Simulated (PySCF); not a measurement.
C3H8N, doublet, at a GFN2-xTB geometry.

The PySCF input:
```python
from pyscf import gto, scf, mp

mol = gto.M(
    atom='''
N     0.00107674    0.05252662    0.22290961
C    -0.00119711    1.43247889    0.07940335
C     1.20870810   -0.64841920   -0.12711140
C    -1.20848741   -0.65112173   -0.11479853
H     0.91995774    1.93255837    0.31358775
H    -0.92103430    1.93050006    0.32296552
H     1.30930264   -0.79359459   -1.21222697
H     1.20646811   -1.62978335    0.35106755
H     2.06996861   -0.08568093    0.22685824
H    -1.31980642   -0.79653405   -1.19883464
H    -2.06735332   -0.09030664    0.24793320
H    -1.19918176   -1.63247297    0.36332161
''',
    basis='pc-1',
    spin=1,
    verbose=5,
)

mf = scf.UHF(mol)
mf.kernel()

pt = mp.MP2(mf, frozen=4)
pt.kernel()
print('E(MP2) = %.10f' % pt.e_tot)
```

### Question
What is the nuclear repulsion energy at this geometry, whatever the method and basis?

### Answer
131.0176 Eh

### Question
Give the SCF-reference HOMO energy at the level MP2/pc-1.

### Answer
-7.54 eV

### Question
Give the SCF-reference <S^2> at the level MP2/pc-1.

### Answer
0.760

The HOMO energy and <S^2> belong to the state on which the SCF converged, which isn't shown to be the lowest.
